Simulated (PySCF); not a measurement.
# What settings do to a single point of [Ce(Cp)3]+

The sound run of [Ce(Cp)3]+ (singlet) uses PySCF 2.14.0, RKS PBE0, Ce lcecp-2-SVP with ECP46, C def2-SVP, H def2-SVP; non-relativistic Hamiltonian with scalar-relativistic core potentials where named; density fitting; no spin-orbit coupling, grid (50, 194), threshold 1e-8 Eh and 55 cycles, at the relaxed geometry:

```xyz
31

Ce    0.0000    0.0000    0.0000
C     2.4511   -1.2161    0.0000
C     2.4127   -0.3869   -1.1435
C     2.4038    0.9689   -0.7049
C     2.4038    0.9689    0.7049
C     2.4127   -0.3869    1.1435
H     2.5061   -2.3034    0.0000
H     2.4607   -0.7223   -2.1815
H     2.4395    1.8454   -1.3521
H     2.4395    1.8454    1.3521
H     2.4607   -0.7223    2.1815
C    -0.1723    2.7308    0.0000
C    -0.8713    2.2830   -1.1435
C    -2.0410    1.5973   -0.7049
C    -2.0410    1.5973    0.7049
C    -0.8713    2.2830    1.1435
H     0.7418    3.3220    0.0000
H    -0.6048    2.4922   -2.1815
H    -2.8179    1.1899   -1.3521
H    -2.8179    1.1899    1.3521
H    -0.6048    2.4922    2.1815
C    -2.2788   -1.5146    0.0000
C    -1.5415   -1.8960   -1.1435
C    -0.3628   -2.5662   -0.7049
C    -0.3628   -2.5662    0.7049
C    -1.5415   -1.8960    1.1435
H    -3.2478   -1.0186    0.0000
H    -1.8559   -1.7699   -2.1815
H     0.3785   -3.0354   -1.3521
H     0.3785   -3.0354    1.3521
H    -1.8559   -1.7699    2.1815
```

There Ce1 has a Mulliken charge of 0.83 e and the dipole about the centre of mass is 0.00 D. Each run below changes one thing and starts from free metal ions and neutral atoms unless it says otherwise; with 55 cycles, smearing, a level shift and second-order steps follow where DIIS fails, and their cycles count. Energy shifts count from the sound run. On f atoms grids over 110 angular points are at least (60, 302).

```tsv
change	outcome	cycles	energy shift (eV)	largest force component (eV/Å)	charge on Ce1 (e)	dipole about the centre of mass (D)
threshold 1e-06	converged	8	0.0000	0.01	0.83	0.00
spin (2S) set to 3, limit 67 cycles	refused	–	–	–	–	–
```

(1) One further run converged with energy shift (eV) -0.0178, largest force component (eV/Å) 0.02, charge on Ce1 (e) 0.83, dipole about the centre of mass (D) 0.01. Which change was it?
A. all coordinates × 0.94
B. charge changed by +4, spin kept, limit 66 cycles
C. grid (40, 110)

(2) And the other changes listed?

Unsound on purpose, so not properties of the compound: charge changed by +4, spin kept, limit 66 cycles.

Forces carry noise of the integration grid, about 0.01 to 0.03 eV/Å.

No frequency check is given that shows the relaxed geometry to be a minimum.

## Answers

(1) C.

(2) 
```json
{"change": "charge changed by +4, spin kept, limit 66 cycles", "outcome": "converged", "cycles": "12", "energy shift (eV)": "–", "largest force component (eV/Å)": "1.09", "charge on Ce1 (e)": "0.69", "dipole about the centre of mass (D)": "0.00"}
{"change": "all coordinates × 0.94", "outcome": "converged", "cycles": "9", "energy shift (eV)": "4.97", "largest force component (eV/Å)": "3.17", "charge on Ce1 (e)": "0.77", "dipole about the centre of mass (D)": "0.00"}
```

Cost: 6 of the runs behind this (PySCF; inputs of 31 atoms) needed 51 s to 7.3 min of wall time each (median 74 s), on 8 threads of Arm Neoverse V1. The hosts were shared with other jobs.
